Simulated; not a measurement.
Reaction (ligand exchange at the Si–C bond): `N=C1OC([SiH3])O1` + `N#CO` → `N#CO[SiH3]` + `N=C1OCO1`

Computed with an electronic-structure code on PBE0-D4/def2-TZVP structures; ΔE is electronic, products minus reactants. CBS: MP2 limit from def2 TZ/QZ plus the TZ coupled-cluster correction, frozen cores. This one scheme is used for every species. DFT in def2-TZVPP. B3LYP here is the variant with VWN-RPA as its local correlation; programs differ in this. Each species was taken in one conformer, which may not be the lowest.

`N=C1OC([SiH3])O1`:

Cartesian coordinates in Å:
```
N -1.994 0.999 -1.646
C -1.009 0.443 -1.141
O -0.913 -0.802 -0.600
C 0.463 -0.499 -0.318
Si 0.875 -0.446 1.546
O 0.295 0.800 -0.913
H -1.784 1.936 -1.971
H 1.130 -1.120 -0.926
H 2.252 0.084 1.693
H -0.116 0.436 2.204
H 0.801 -1.831 2.071
```

`N#CO`:

```xyz
4

N    -0.366    1.508   -0.451
C     0.017    0.478   -0.104
O     0.509   -0.645    0.297
H    -0.160   -1.341    0.258
```

`N#CO[SiH3]`:

Cartesian coordinates in Å:
```
N -2.268 -0.665 1.374
C -1.348 -0.755 0.681
O -0.339 -0.885 -0.092
Si 0.775 0.353 -0.422
H 1.721 -0.282 -1.357
H 0.044 1.483 -1.034
H 1.416 0.751 0.850
```

`N=C1OCO1`:

```xyz
8

N    -0.524    1.611   -1.023
C    -0.214    0.617   -0.353
O    -0.498    0.334    0.949
C     0.218   -0.881    0.763
O     0.489   -0.538   -0.592
H    -0.177    1.560   -1.974
H    -0.416   -1.765    0.857
H     1.122   -0.937    1.374
```

```
             level  ΔE (kJ/mol)  difference from CCSD(T)/CBS
            PBE-D4        -97.0                         15.8
         r2SCAN-D4       -109.9                          2.9
           PBE0-D4       -104.7                          8.1
          B3LYP-D4       -112.2                          0.6
           ωB97X-V       -112.0                          0.8
           ωB97M-V       -110.5                          2.3
            B2PLYP       -118.0                         -5.2
               PBE        -99.6                         13.2
            r2SCAN       -110.7                          2.1
              PBE0       -107.1                          5.7
             B3LYP       -116.4                         -3.6
     HF/def2-TZVPP       -137.7                        -24.9
    MP2/def2-TZVPP       -118.3                         -5.5
SCS-MP2/def2-TZVPP       -121.6                         -8.8
   CCSD/def2-TZVPP       -117.0                         -4.2
CCSD(T)/def2-TZVPP       -113.3                         -0.5
     HF/def2-QZVPP       -139.3                        -26.5
    MP2/def2-QZVPP       -118.5                         -5.7
SCS-MP2/def2-QZVPP       -121.7                         -8.9
      HF/CBS(def2)       -139.5                        -26.7
     MP2/CBS(def2)       -117.8                         -5.0
    CCSD/CBS(def2)       -116.5                         -3.7
       CCSD(T)/CBS       -112.8                            0
```

Largest T1 diagnostic among the species: 0.015.

The D4 term adds +4.2 kJ/mol with B3LYP and +2.4 kJ/mol with PBE0; it sums over pairs of atoms, weighted by their polarisabilities, and B3LYP, whose exchange is more repulsive, gets the larger term. From PBE to PBE0 (25 % exact exchange), in def2-TZVPP and without D4, ΔE moves by −7.5 kJ/mol. In def2-TZVPP, CCSD(T) changes the Hartree–Fock value by +24.4 kJ/mol (the triples alone add +3.7 kJ/mol) and MP2 changes it by +19.4 kJ/mol.

CCSD(T)/CBS has its own doubt, a few kJ/mol and more with outer-core shells, so smaller differences from it don't rank the levels.

Wall-clock times of runs on species here (4 to 11 atoms): PBE-D4/def2-TZVPP single point (4 runs), 1.4 to 3 s each on 2 to 4 threads; B3LYP-D4/def2-TZVPP single point (4 runs), 2 to 6 s each on 2 to 4 threads; r2SCAN-D4/def2-TZVPP single point (4 runs), 2.4 to 6.5 s each on 2 to 4 threads; MP2/def2-QZVPP single point (3 runs), 12 to 28 s each on 2 to 4 threads; CCSD(T)/def2-QZVPP single point, 18 s on one NVIDIA H100 GPU, with 2 threads; PBE0-D4/def2-TZVP vibrational analysis (3 runs), 22 to 74 s each on 2 threads. They ran on various AMD EPYC, Arm Neoverse and Intel Xeon processors. The hosts and some GPUs were shared, so the times are rough. The program was a development build.
